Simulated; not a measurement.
Species: the thorium ion Th43+. Configuration: [Kr] 4d10 4f1.

Calculated with a radial shooting solver on a logarithmic mesh with Libxc functionals: scalar-relativistic Kohn-Sham, r2SCAN, spin-polarised, spherical densities, finite nucleus; open shells are filled with parallel spins first (spin-orbit coupling, left out, can overturn this in heavy ions); meta-GGA in the generalised Kohn-Sham scheme; Fermi nuclear charge, rms radius 5.7848 fm.

Energy parts (eV):
total: -688150.45
kinetic: 806278.43
electron-nucleus: -1644602.76
Hartree: 160427.72
exchange-correlation: -10253.84

Orbitals (lengths in bohr, moments of r in powers of bohr; <r^-3> diverges for s and p1/2; r(max) is where P^2 peaks; r(90%) holds 90 % of the orbital's charge):
orbital	occ.	eigenvalue (eV)	<1/r>	r(90%)	<r^-3>	r(max)
1s up	1	-111909.2	117.9	0.0261	-	0.008451
1s down	1	-111909.2	117.9	0.0261	-	0.008451
2s up	1	-22315.86	27.80	0.0924	-	0.04994
2s down	1	-22315.82	27.80	0.0924	-	0.04994
2p up	3	-18988.17	23.48	0.0897	43290	0.04243
2p down	3	-18988.12	23.49	0.0897	43290	0.04243
3s up	1	-6990.655	10.34	0.223	-	0.1408
3s down	1	-6988.262	10.35	0.223	-	0.1408
3p up	3	-6054.486	9.124	0.232	10600	0.1429
3p down	3	-6051.972	9.127	0.232	10610	0.1429
3d up	5	-5221.638	8.468	0.217	1196	0.1168
3d down	5	-5219.702	8.471	0.217	1197	0.1168
4s up	1	-2975.044	4.788	0.445	-	0.3051
4s down	1	-2971.914	4.784	0.445	-	0.3052
4p up	3	-2642.857	4.320	0.472	3258	0.3210
4p down	3	-2639.968	4.316	0.472	3251	0.3210
4d up	5	-2313.480	3.999	0.483	356.7	0.3179
4d down	5	-2310.488	3.996	0.483	355.9	0.3180
4f up	1	-1997.876	3.742	0.459	87.55	0.2651
4f down	0	-1994.148	3.740	0.460	87.47	0.2652

The highest occupied level is 4f up at -1997.9 eV. The density falls to 0.001 e/bohr^3 at r = 0.95 bohr. Summed over all electrons, <r^2> = 2.807 bohr^2, which gives a Langevin (diamagnetic) susceptibility term of -2.22 x 10^-6 cm^3/mol. The electron density at the nucleus is 5.721e+06 e/bohr^3 (large components only).

The calculation behind this needed 0.12 s (wall time) on one thread (processor not recorded).
